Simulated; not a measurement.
Cf VII, 92 electrons, occupied as [Rn] 5f6 (the NIST ground configuration). All-electron calculation, scalar-relativistic Kohn-Sham, PBE, spin-polarised, spherical densities, finite nucleus; open shells are filled with parallel spins first (spin-orbit coupling, left out, can overturn this in heavy ions); Fermi nuclear charge, rms radius 5.84 fm (estimated from 0.836 A^(1/3) + 0.57 fm). Program: a radial shooting solver on a logarithmic mesh with Libxc functionals. Some entries of the table are withheld. Estimate them.

| orbital | occ. | eigenvalue (eV) | <r> (bohr) |
|---|---|---|---|
| 1s down | 1 | -135572.7 | 0.01240 |
| 1s up | 1 | -135572.7 | 0.01240 |
| 2s up | 1 | -26055.29 | 0.05199 |
| 2s down | 1 | -26055.26 | 0.05199 |
| 2p up | 3 | -21155.52 | 0.04936 |
| 2p down | 3 | -21155.49 | 0.04935 |
| 3s up | 1 | -6776.497 | 0.1343 |
| 3s down | 1 | -6775.542 | 0.1343 |
| 3p up | 3 | -5435.884 | 0.1401 |
| 3p down | 3 | -5434.871 | 0.1400 |
| 3d up | 5 | -4381.787 | 0.1278 |
| 3d down | 5 | -4380.989 | 0.1278 |
| 4s up | 1 | -1853.223 | 0.2889 |
| 4s down | 1 | -1852.625 | 0.2889 |
| 4p up | 3 | -1416.166 | 0.3139 |
| 4p down | 3 | -1415.673 | 0.3139 |
| 4d up | 5 | -1014.873 | 0.3246 |
| 4d down | 5 | -1014.317 | 0.3246 |
| 4f up | 7 | -604.2156 | 0.3155 |
| 4f down | 7 | -603.3108 | 0.3154 |
| 5s up | 1 | -490.2515 | 0.5889 |
| 5s down | 1 | -487.3077 | 0.5874 |
| 5p up | 3 | -350.8340 | 0.6648 |
| 5p down | 3 | -347.0773 | 0.6629 |
| 5d up | 5 | -214.0445 | (1) |
| 5d down | 5 | -209.6985 | (2) |
| 6s up | 1 | -134.9576 | 1.229 |
| 6s down | 1 | -131.3674 | 1.241 |
| 6p up | 3 | -97.2336 | 1.462 |
| 6p down | 3 | -94.6692 | 1.481 |
| 5f up | 6 | -86.5878 | (3) |
| 5f down | 0 | -82.2939 | (4) |

Answer. 
(1) 5d up <r> (bohr): 0.7637
(2) 5d down <r> (bohr): 0.7621
(3) 5f up <r> (bohr): 1.008
(4) 5f down <r> (bohr): 1.020

Timing: the run behind this took 0.34 s of wall time on one thread (processor not recorded).
